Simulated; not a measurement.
Fr2+, 85 electrons, occupied as [Hg] 6p5. Method: scalar-relativistic Kohn-Sham, PBEsol, spin-unpolarised, spherical densities, finite nucleus; Fermi nuclear charge, rms radius 5.6951 fm; computed with a radial shooting solver on a logarithmic mesh with Libxc functionals.

Radial electron density D(r) = 4 pi r^2 rho(r):

| r (bohr) | D(r) (e/bohr) |
|---|---|
| 0.001279 | 23.04 |
| 0.001761 | 34.73 |
| 0.002406 | 50.20 |
| 0.003313 | 70.13 |
| 0.004563 | 92.27 |
| 0.006234 | 111.7 |
| 0.008585 | 122.8 |
| 0.01182 | 120.7 |
| 0.01615 | 111.2 |
| 0.02224 | 112.4 |
| 0.03063 | 138.4 |
| 0.04185 | 166.1 |
| 0.05763 | 156.2 |
| 0.07936 | 132.4 |
| 0.1084 | 151.2 |
| 0.1493 | 149.0 |
| 0.2056 | 98.56 |
| 0.2809 | 105.7 |
| 0.3868 | 96.65 |
| 0.5285 | 47.78 |
| 0.7278 | 32.52 |
| 1.002 | 21.56 |
| 1.369 | 10.18 |
| 1.886 | 5.657 |
| 2.597 | 2.355 |
| 3.547 | 0.4484 |
| 4.885 | 0.02792 |
| 6.728 | 0.0003961 |

D(r) has 4 maxima, at r = 0.00953, 0.0457, 0.127, 0.319 bohr, and minima at 0.0188, 0.0813, 0.228 bohr, inside which lie 1.85, 10.93, 30.09 electrons.

Timing: the calculation behind this took 0.17 s (wall time) on one thread (processor not recorded).
